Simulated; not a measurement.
Reactions of C2H7GaO (`CO[CH2][GaH2]`).

Isolated molecules relaxed with PBE0-D4/def2-TZVP; ΔE leaves out vibrations. CBS: MP2 limit from def2 TZ/QZ plus the TZ coupled-cluster correction, frozen cores. This one scheme is used for every species. def2 core potentials past Kr. For Ga, In, Se outer-core shells are correlated without core-valence functions, which leaves a few kJ/mol of doubt a bond. Scalar relativity is left out up to krypton. One conformer a species, not always the lowest. Close contacts that the SMILES don't draw, and that count in the energies: Ga···O 2.21 Å in `OB[NH][GaH2]`.

| reaction | HF/CBS(def2) (kcal/mol) | MP2/CBS(def2) (kcal/mol) | CCSD(T)/CBS(def2) (kcal/mol) |
| --- | --- | --- | --- |
| `CO[CH2][GaH2]` + `C=[CH][InH2]` → `C=[C]([GaH2])[InH2]` + `COC` | -6.7 | -8.8 | -7.7 |
| `CO[CH2][GaH2]` + `BN` → `B[NH][GaH2]` + `COC` | -19.5 | -17.7 | -17.2 |
| `CO[CH2][GaH2]` + `NBO` → `OB[NH][GaH2]` + `COC` | -16.7 | -16.7 | -16.5 |
| `CO[CH2][GaH2]` + H₂Se → `COC[SeH]` + `[GaH3]` | 2.4 | 2.5 | 2.8 |
| `CO[CH2][GaH2]` + `[NH2][In]([NH2])[OH]` → `C[O][In]([NH2])[NH2]` + `O[CH2][GaH2]` | 5.9 | 7.1 | 6.5 |
| `CO[CH2][GaH2]` + H₂O → `O[CH2][GaH2]` + CH₃OH | 3.4 | 6.6 | 5.9 |

Largest T1 diagnostic: 0.015, for `[NH2][In]([NH2])[OH]`.

Wall times of runs on species here (3 to 12 atoms): PBE0-D4/def2-TZVP relaxation (16 runs), 0.8 s to 1.9 min each; PBE0-D4/def2-TZVP vibrational analysis (15 runs), 0.8 s to 7.2 min each. They ran on 2 to 4 threads of various AMD EPYC, Arm Neoverse and Intel Xeon processors (where recorded). Some hosts were shared, and the program was a development build.
